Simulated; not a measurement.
## Nudged elastic band run: Al₂Cl₂H₂Se

input.yaml

```yaml
crystal:
  periodic: [false, false, false]
  atoms:
    - { symbol: Al, position_ang: [-1.146687, 0.880311, 0.101788] }
    - { symbol: Se, position_ang: [-0.800436, -1.306102, 1.16712] }
    - { symbol: Al, position_ang: [1.128868, -1.127468, 0.034659] }
    - { symbol: Cl, position_ang: [2.858489, -2.273047, -0.238341] }
    - { symbol: Cl, position_ang: [1.107605, 0.792308, -1.046856] }
    - { symbol: H, position_ang: [-0.95115, 2.120243, 1.082606] }
    - { symbol: H, position_ang: [-2.135389, 0.845656, -1.146776] }
basis:
  gaussian: { orbitals: def2-SVP }
hamiltonian:
  xc: pbe
  dispersion: d4
neb:
  order_check: false
  images: 7
  f_tol: 0.05
  max_iterations: 60
  final_atoms:
    - { symbol: Al, position_ang: [-1.06328183, 0.81196059, 0.80065847] }
    - { symbol: Se, position_ang: [-1.28716696, -1.44141952, 0.65622572] }
    - { symbol: Al, position_ang: [0.67831301, -0.75367519, -0.53920239] }
    - { symbol: Cl, position_ang: [2.55926255, -1.11166037, 0.36352919] }
    - { symbol: Cl, position_ang: [0.58082778, -0.70826431, -2.65348522] }
    - { symbol: H, position_ang: [-1.75672048, 2.09350735, 1.41539496] }
    - { symbol: H, position_ang: [0.35006593, 1.04145246, -0.08892073] }
  initial_path:
    images:
      - { positions_ang: [[-1.146687, 0.880311, 0.101788], [-0.800436, -1.306102, 1.16712], [1.128868, -1.127468, 0.034659], [2.858489, -2.273047, -0.238341], [1.107605, 0.792308, -1.046856], [-0.95115, 2.120243, 1.082606], [-2.135389, 0.845656, -1.146776]] }
      - { positions_ang: [[-1.21451669, 0.89331357, 0.12323762], [-0.82796116, -1.26424085, 1.1639715], [1.13771451, -1.12009302, 0.01980929], [2.58408531, -1.55853572, -0.50766436], [1.48931761, -0.0932367, -0.72549332], [-0.96464472, 2.17805501, 1.04469917], [-2.14269486, 0.89663871, -1.16435991]] }
      - { positions_ang: [[-1.28234639, 0.90631614, 0.14468725], [-0.85548632, -1.22237971, 1.160823], [1.14656102, -1.11271805, 0.00495958], [2.30968162, -0.84402444, -0.77698772], [1.87103023, -0.9787814, -0.40413063], [-0.97813944, 2.23586703, 1.00679234], [-2.15000071, 0.94762142, -1.18194382]] }
      - { positions_ang: [[-1.35017608, 0.91931871, 0.16613687], [-0.88301149, -1.18051856, 1.15767451], [1.15540753, -1.10534307, -0.00989013], [2.03527792, -0.12951316, -1.04631109], [2.25274284, -1.8643261, -0.08276795], [-0.99163416, 2.29367904, 0.96888551], [-2.15730657, 0.99860413, -1.19952773]] }
      - { positions_ang: [[-1.41800578, 0.93232128, 0.1875865], [-0.91053665, -1.13865741, 1.15452601], [1.16425404, -1.09796809, -0.02473984], [1.76087423, 0.58499812, -1.31563445], [2.63445546, -2.7498708, 0.23859474], [-1.00512888, 2.35149106, 0.93097868], [-2.16461242, 1.04958684, -1.21711164]] }
      - { positions_ang: [[-1.32932479, 0.90223111, 0.34085449], [-1.00469423, -1.21434794, 1.02995094], [1.04276878, -1.01189487, -0.15335548], [1.96047131, 0.1608335, -0.89584354], [2.12104854, -2.23946918, -0.48442525], [-1.19302678, 2.28699513, 1.05208275], [-1.53594283, 1.04755325, -0.93506391]] }
      - { positions_ang: [[-1.2406438, 0.87214094, 0.49412249], [-1.09885181, -1.29003847, 0.90537587], [0.92128352, -0.92582164, -0.28197112], [2.16006839, -0.26333112, -0.47605263], [1.60764162, -1.72906756, -1.20744524], [-1.38092468, 2.2224992, 1.17318682], [-0.90727324, 1.04551965, -0.65301618]] }
      - { positions_ang: [[-1.15196281, 0.84205076, 0.64739048], [-1.19300938, -1.36572899, 0.78080079], [0.79979826, -0.83974842, -0.41058675], [2.35966547, -0.68749575, -0.05626172], [1.0942347, -1.21866594, -1.93046523], [-1.56882258, 2.15800328, 1.29429089], [-0.27860366, 1.04348605, -0.37096846]] }
      - { positions_ang: [[-1.06328183, 0.81196059, 0.80065847], [-1.28716696, -1.44141952, 0.65622572], [0.67831301, -0.75367519, -0.53920239], [2.55926255, -1.11166037, 0.36352919], [0.58082778, -0.70826431, -2.65348522], [-1.75672048, 2.09350735, 1.41539496], [0.35006593, 1.04145246, -0.08892073]] }
```

Run as:

```bash
$ dft run input.yaml --threads 2 --pin off --max-ram 3072MiB --backend cpu --events-out ev --progress --plain --runs-dir out
```

Output, in part (warnings, iteration lines):

```
NEB end point (image 0): max|allowed force component| = 6.809e-3 eV/Å (the criterion of neb.relax_end_points is 1.000e-2)
NEB end point (image 8): max|allowed force component| = 2.142e-3 eV/Å (the criterion of neb.relax_end_points is 1.000e-2)
NEB iter   1: max|band force component| = 1.866e3 eV/Å  barrier→ = 654.9140 eV  barrier← = 654.9102 eV  Δτ_max = 0.1977 Å  (374 SCF iters)
NEB iter   2: max|band force component| = 8.046e2 eV/Å  barrier→ = 364.5016 eV  barrier← = 364.4979 eV  Δτ_max = 0.1956 Å  (267 SCF iters)
NEB iter   3: max|band force component| = 4.122e2 eV/Å  barrier→ = 230.3959 eV  barrier← = 230.3921 eV  Δτ_max = 0.1980 Å  (252 SCF iters)
NEB iter   4: max|band force component| = 2.430e2 eV/Å  barrier→ = 136.3253 eV  barrier← = 136.3216 eV  Δτ_max = 0.1974 Å  (235 SCF iters)
NEB iter   5: max|band force component| = 1.139e2 eV/Å  barrier→ = 67.1501 eV  barrier← = 67.1463 eV  Δτ_max = 0.2000 Å  (220 SCF iters)
NEB iter   6: max|band force component| = 5.408e1 eV/Å  barrier→ = 36.3933 eV  barrier← = 36.3895 eV  Δτ_max = 0.2000 Å  (219 SCF iters)
NEB iter   7: max|band force component| = 2.600e1 eV/Å  barrier→ = 20.9933 eV  barrier← = 20.9896 eV  Δτ_max = 0.1979 Å  (218 SCF iters)
NEB iter   8: max|band force component| = 1.875e1 eV/Å  barrier→ = 15.1399 eV  barrier← = 15.1361 eV  Δτ_max = 0.2000 Å  (213 SCF iters)
NEB iter   9: max|band force component| = 9.953e0 eV/Å  barrier→ = 9.9588 eV  barrier← = 9.9551 eV  Δτ_max = 0.2000 Å  (220 SCF iters)
NEB iter  10: max|band force component| = 5.853e0 eV/Å  barrier→ = 7.6458 eV  barrier← = 7.6420 eV  Δτ_max = 0.2000 Å  (217 SCF iters)
NEB iter  11: max|band force component| = 3.091e0 eV/Å  barrier→ = 6.3248 eV  barrier← = 6.3210 eV  Δτ_max = 0.2000 Å  (209 SCF iters)
NEB iter  12: max|band force component| = 1.441e0 eV/Å  barrier→ = 5.8431 eV  barrier← = 5.8393 eV  Δτ_max = 0.2000 Å  (207 SCF iters)
NEB iter  13: max|band force component| = 1.018e0 eV/Å  barrier→ = 5.7043 eV  barrier← = 5.7006 eV  Δτ_max = 0.2000 Å  (211 SCF iters)
NEB iter  14: max|band force component| = 1.004e0 eV/Å  barrier→ = 5.6389 eV  barrier← = 5.6351 eV  Δτ_max = 0.1001 Å  (210 SCF iters)
NEB iter  15: max|band force component| = 5.909e-1 eV/Å  barrier→ = 5.4551 eV  barrier← = 5.4513 eV  Δτ_max = 0.2000 Å  (197 SCF iters)
NEB iter  16: max|band force component| = 5.415e-1 eV/Å  barrier→ = 5.3481 eV  barrier← = 5.3444 eV  CI = image 2  Δτ_max = 0.2000 Å  (205 SCF iters)
NEB iter  17: max|band force component| = 5.119e-1 eV/Å  barrier→ = 5.5000 eV  barrier← = 5.4962 eV  CI = image 2  Δτ_max = 0.2000 Å  (209 SCF iters)
NEB iter  18: max|band force component| = 1.467e0 eV/Å  barrier→ = 5.4115 eV  barrier← = 5.4077 eV  CI = image 2  Δτ_max = 0.1036 Å  (214 SCF iters)
NEB iter  19: max|band force component| = 5.479e-1 eV/Å  barrier→ = 5.4342 eV  barrier← = 5.4305 eV  CI = image 2  Δτ_max = 0.2000 Å  (199 SCF iters)
NEB iter  20: max|band force component| = 6.672e-1 eV/Å  barrier→ = 5.4631 eV  barrier← = 5.4594 eV  CI = image 2  Δτ_max = 0.1997 Å  (199 SCF iters)
NEB iter  21: max|band force component| = 6.554e-1 eV/Å  barrier→ = 5.5555 eV  barrier← = 5.5518 eV  CI = image 2  Δτ_max = 0.1967 Å  (203 SCF iters)
NEB iter  22: max|band force component| = 6.115e-1 eV/Å  barrier→ = 5.6361 eV  barrier← = 5.6324 eV  CI = image 2  Δτ_max = 0.1982 Å  (207 SCF iters)
NEB iter  23: max|band force component| = 8.680e-1 eV/Å  barrier→ = 5.4152 eV  barrier← = 5.4115 eV  CI = image 2  Δτ_max = 0.1012 Å  (215 SCF iters)
NEB iter  24: max|band force component| = 5.527e-1 eV/Å  barrier→ = 5.3668 eV  barrier← = 5.3631 eV  CI = image 2  Δτ_max = 0.1003 Å  (201 SCF iters)
NEB iter  25: max|band force component| = 3.371e-1 eV/Å  barrier→ = 5.3392 eV  barrier← = 5.3355 eV  CI = image 2  Δτ_max = 0.1976 Å  (199 SCF iters)
NEB iter  26: max|band force component| = 5.324e-1 eV/Å  barrier→ = 5.3481 eV  barrier← = 5.3444 eV  CI = image 2  Δτ_max = 0.1006 Å  (207 SCF iters)
NEB iter  27: max|band force component| = 3.736e-1 eV/Å  barrier→ = 5.3275 eV  barrier← = 5.3238 eV  CI = image 2  Δτ_max = 0.0999 Å  (200 SCF iters)
NEB iter  28: max|band force component| = 1.792e-1 eV/Å  barrier→ = 5.3080 eV  barrier← = 5.3043 eV  CI = image 2  Δτ_max = 0.2000 Å  (201 SCF iters)
NEB iter  29: max|band force component| = 2.866e-1 eV/Å  barrier→ = 5.2778 eV  barrier← = 5.2740 eV  CI = image 2  Δτ_max = 0.2000 Å  (197 SCF iters)
NEB iter  30: max|band force component| = 2.572e-1 eV/Å  barrier→ = 5.2685 eV  barrier← = 5.2648 eV  CI = image 2  Δτ_max = 0.2000 Å  (201 SCF iters)
NEB iter  31: max|band force component| = 6.337e-1 eV/Å  barrier→ = 5.2682 eV  barrier← = 5.2644 eV  CI = image 2  Δτ_max = 0.1012 Å  (198 SCF iters)
NEB iter  32: max|band force component| = 2.558e-1 eV/Å  barrier→ = 5.2691 eV  barrier← = 5.2653 eV  CI = image 2  Δτ_max = 0.1735 Å  (199 SCF iters)
NEB iter  33: max|band force component| = 3.004e-1 eV/Å  barrier→ = 5.2599 eV  barrier← = 5.2562 eV  CI = image 2  Δτ_max = 0.0871 Å  (199 SCF iters)
NEB iter  34: max|band force component| = 8.445e-2 eV/Å  barrier→ = 5.2557 eV  barrier← = 5.2519 eV  CI = image 2  Δτ_max = 0.1782 Å  (203 SCF iters)
NEB iter  35: max|band force component| = 1.615e0 eV/Å  barrier→ = 5.2496 eV  barrier← = 5.2458 eV  CI = image 2  Δτ_max = 0.0869 Å  (204 SCF iters)
NEB iter  36: max|band force component| = 2.428e-1 eV/Å  barrier→ = 5.2522 eV  barrier← = 5.2485 eV  CI = image 2  Δτ_max = 0.1671 Å  (200 SCF iters)
NEB iter  37: max|band force component| = 1.498e-1 eV/Å  barrier→ = 5.2433 eV  barrier← = 5.2396 eV  CI = image 2  Δτ_max = 0.1760 Å  (200 SCF iters)
NEB iter  38: max|band force component| = 7.190e-1 eV/Å  barrier→ = 5.2437 eV  barrier← = 5.2400 eV  CI = image 2  Δτ_max = 0.0865 Å  (200 SCF iters)
NEB iter  39: max|band force component| = 1.526e-1 eV/Å  barrier→ = 5.2367 eV  barrier← = 5.2330 eV  CI = image 2  Δτ_max = 0.1758 Å  (198 SCF iters)
NEB iter  40: max|band force component| = 6.193e-1 eV/Å  barrier→ = 5.2274 eV  barrier← = 5.2237 eV  CI = image 2  Δτ_max = 0.0874 Å  (205 SCF iters)
NEB iter  41: max|band force component| = 3.297e-1 eV/Å  barrier→ = 5.2442 eV  barrier← = 5.2404 eV  CI = image 2  Δτ_max = 0.0863 Å  (202 SCF iters)
NEB iter  42: max|band force component| = 1.888e-1 eV/Å  barrier→ = 5.2277 eV  barrier← = 5.2240 eV  CI = image 2  Δτ_max = 0.1722 Å  (201 SCF iters)
NEB iter  43: max|band force component| = 1.253e-1 eV/Å  barrier→ = 5.2090 eV  barrier← = 5.2053 eV  CI = image 2  Δτ_max = 0.1738 Å  (199 SCF iters)
NEB iter  44: max|band force component| = 1.033e-1 eV/Å  barrier→ = 5.1937 eV  barrier← = 5.1900 eV  CI = image 2  Δτ_max = 0.1743 Å  (191 SCF iters)
NEB iter  45: max|band force component| = 9.577e-2 eV/Å  barrier→ = 5.1820 eV  barrier← = 5.1783 eV  CI = image 2  Δτ_max = 0.1744 Å  (187 SCF iters)
NEB iter  46: max|band force component| = 1.240e-1 eV/Å  barrier→ = 5.1735 eV  barrier← = 5.1697 eV  CI = image 2  Δτ_max = 0.0874 Å  (188 SCF iters)
NEB iter  47: max|band force component| = 2.389e-1 eV/Å  barrier→ = 5.1715 eV  barrier← = 5.1677 eV  CI = image 2  Δτ_max = 0.0434 Å  (195 SCF iters)
NEB iter  48: max|band force component| = 1.492e-1 eV/Å  barrier→ = 5.1710 eV  barrier← = 5.1673 eV  CI = image 2  Δτ_max = 0.0436 Å  (196 SCF iters)
NEB iter  49: max|band force component| = 1.799e-1 eV/Å  barrier→ = 5.1799 eV  barrier← = 5.1762 eV  CI = image 2  Δτ_max = 0.0435 Å  (201 SCF iters)
NEB iter  50: max|band force component| = 1.673e-1 eV/Å  barrier→ = 5.1799 eV  barrier← = 5.1761 eV  CI = image 2  Δτ_max = 0.0870 Å  (202 SCF iters)
NEB iter  51: max|band force component| = 2.225e-1 eV/Å  barrier→ = 5.1818 eV  barrier← = 5.1781 eV  CI = image 2  Δτ_max = 0.0870 Å  (199 SCF iters)
NEB iter  52: max|band force component| = 2.898e-1 eV/Å  barrier→ = 5.1855 eV  barrier← = 5.1818 eV  CI = image 2  Δτ_max = 0.0434 Å  (197 SCF iters)
NEB iter  53: max|band force component| = 3.033e-1 eV/Å  barrier→ = 5.1878 eV  barrier← = 5.1840 eV  CI = image 2  Δτ_max = 0.0872 Å  (202 SCF iters)
NEB iter  54: max|band force component| = 2.422e-1 eV/Å  barrier→ = 5.1864 eV  barrier← = 5.1827 eV  CI = image 2  Δτ_max = 0.1692 Å  (199 SCF iters)
NEB iter  55: max|band force component| = 1.408e0 eV/Å  barrier→ = 5.1965 eV  barrier← = 5.1927 eV  CI = image 2  Δτ_max = 0.0858 Å  (205 SCF iters)
NEB iter  56: max|band force component| = 2.408e-1 eV/Å  barrier→ = 5.2169 eV  barrier← = 5.2131 eV  CI = image 2  Δτ_max = 0.1705 Å  (201 SCF iters)
NEB iter  57: max|band force component| = 3.368e-1 eV/Å  barrier→ = 5.2800 eV  barrier← = 5.2763 eV  CI = image 2  Δτ_max = 0.1709 Å  (198 SCF iters)
NEB iter  58: max|band force component| = 6.069e-1 eV/Å  barrier→ = 5.3617 eV  barrier← = 5.3580 eV  CI = image 2  Δτ_max = 0.0866 Å  (203 SCF iters)
NEB iter  59: max|band force component| = 5.867e-1 eV/Å  barrier→ = 5.4311 eV  barrier← = 5.4273 eV  CI = image 2  Δτ_max = 0.0863 Å  (196 SCF iters)
NEB iter  60: max|band force component| = 6.702e-1 eV/Å  barrier→ = 5.5016 eV  barrier← = 5.4979 eV  CI = image 2  Δτ_max = 0.0860 Å  (199 SCF iters)
Error: NEB band did not converge after 60 iterations: max|band force component| = 6.70e-1 eV/Å (threshold 5.0e-2); raise `neb.max_iterations` in a new run, which can start from the last band evaluated (`neb.initial_path`, with `crystal.atoms` and `neb.final_atoms` set to its first and last images), …
```

The run ended unconverged. The band didn't meet its force threshold, so its energies are provisional: the largest band force was still 0.67 eV/Å, and over the last iterations the top moved between 5.36 and 5.50 eV. Neighbouring images lie up to 4.1 Å apart, so the band is torn or far too coarse. The orbitals stay closed-shell, which can raise the energy where a bond breaks towards radicals; this wasn't checked here.

Final band (atoms are numbered from 1 in the order of the input):

```tsv
image	path coordinate (Å)	energy (eV)	Al1–Cl5 (Å)	dihedral H7–Al1–Cl5–Al3 (°)
0	0.00	0.00	2.53	-115
1	4.04	0.34	3.34	-170
2	8.13	5.50	3.67	152
3	11.04	0.75	2.46	131
4	13.92	0.15	3.31	-170
5	16.79	0.29	4.30	-170
6	19.65	0.04	5.03	-46
7	22.52	0.41	4.64	-124
8	25.37	0.00	4.12	76
```

The run took 7.7 min on 2 threads of Intel(R) Xeon(R) 6975P-C (Granite Rapids), on a shared host, peak memory 0.27 GiB.
